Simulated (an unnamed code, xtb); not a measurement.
## CH7MoN3: 3 structures ranked

3 gas-phase structures of CH7MoN3, from a drawn sample of its isomers (lower ones may exist). Each was relaxed with GFN2-xTB:

A. a singlet given by its coordinates
B. a singlet given by its coordinates
C. the triplet with the links of `[CH3][Mo](=[NH])(=[NH])[NH2]`

B (Å):

```xyz
12

C    -1.4492    0.6635    0.3352
Mo    0.5210   -0.1340   -0.0665
N     1.0140   -0.6967    1.5026
N     1.3315    1.2360   -0.7644
N     0.2153   -1.5567   -1.3170
H    -2.1120   -0.1193    0.7358
H    -1.4746    1.4903    1.0558
H    -1.9146    1.0406   -0.5885
H     1.4730   -0.8661    2.3939
H     1.9453    2.0133   -0.9917
H     0.1007   -2.5453   -1.0797
H     0.2715   -1.4898   -2.3364
```

Close contacts (Å): C1–Mo2 2.16, Mo2–N3 1.74, Mo2–N4 1.74, Mo2–N5 1.92, C1–H6 1.10, C1–H7 1.10, C1–H8 1.10, Mo2–H11 2.65, Mo2–H12 2.66, N3–H9 1.02, N4–H10 1.02, N5–H11 1.02, N5–H12 1.02.

A (Å):

```yaml
atoms:
  - { symbol: C, position_ang: [0.6024, -0.4277, 1.6560] }
  - { symbol: Mo, position_ang: [0.1801, 0.2061, -0.1099] }
  - { symbol: N, position_ang: [-1.6517, 0.8212, -0.0403] }
  - { symbol: N, position_ang: [1.3487, 1.4272, -0.4946] }
  - { symbol: N, position_ang: [0.2040, -1.3385, -1.2724] }
  - { symbol: H, position_ang: [-2.3625, 0.6458, 0.6698] }
  - { symbol: H, position_ang: [-0.1083, -1.2158, 1.9592] }
  - { symbol: H, position_ang: [-2.0277, 1.5229, -0.6819] }
  - { symbol: H, position_ang: [1.3300, -0.2430, 2.4408] }
  - { symbol: H, position_ang: [1.9941, 2.1551, -0.7915] }
  - { symbol: H, position_ang: [0.1662, -2.3278, -1.0272] }
  - { symbol: H, position_ang: [0.4016, -1.2806, -2.2741] }
```

Close contacts (Å): C1–Mo2 1.92, Mo2–N3 1.93, Mo2–N4 1.73, Mo2–N5 1.93, C1–H7 1.10, C1–H9 1.09, Mo2–H7 2.53, Mo2–H8 2.63, Mo2–H12 2.63, N3–H6 1.02, N3–H8 1.02, N4–H10 1.02, N5–H11 1.02, N5–H12 1.02.

Q: Estimate their order in r2SCAN-D4/def2-SVP energy at these geometries, lowest first.

A: Calculated order at r2SCAN-D4/def2-SVP: B (0.0), A (17.3), C (60.3) kcal/mol.

Energies above the lowest of each column, in kcal/mol; the last columns are at PBE0-D4/def2-SVP geometries (a dash: not run or not comparable):

| structure | GFN2-xTB | HF/STO-3G | r2SCAN-D4/def2-SVP | PBE0-D4/def2-SVP | CCSD(T)/def2-SVP |
| --- | --- | --- | --- | --- | --- |
| B | 0.0 | 0.0 | 0.0 | 0.0 | 0.0 |
| A | 21.6 | 35.4 | 17.3 | 15.6 | 17.1 |
| C | – | 29.5 | 60.3 | 57.4 | 62.2 |

Every level run on B puts it lowest or level with the lowest. Flexible structures stand in one conformer each, not always the lowest. GFN2-xTB has no spin polarisation and isn't compared across spin states. Open shells are spin-unrestricted, some with notable spin contamination. Large T1 diagnostics make some coupled-cluster values less sure. Atoms past krypton carry core potentials in the def2 sets, without spin–orbit terms.

Programs: unnamed code, xtb 6.7.1.

Wall time of the runs with 12 atoms in the input: unnamed code (15 runs), 0.58 s to 3.4 min each. They ran on 2 threads of Arm Neoverse V1. The hosts were shared with other jobs. The unnamed code was a development build.
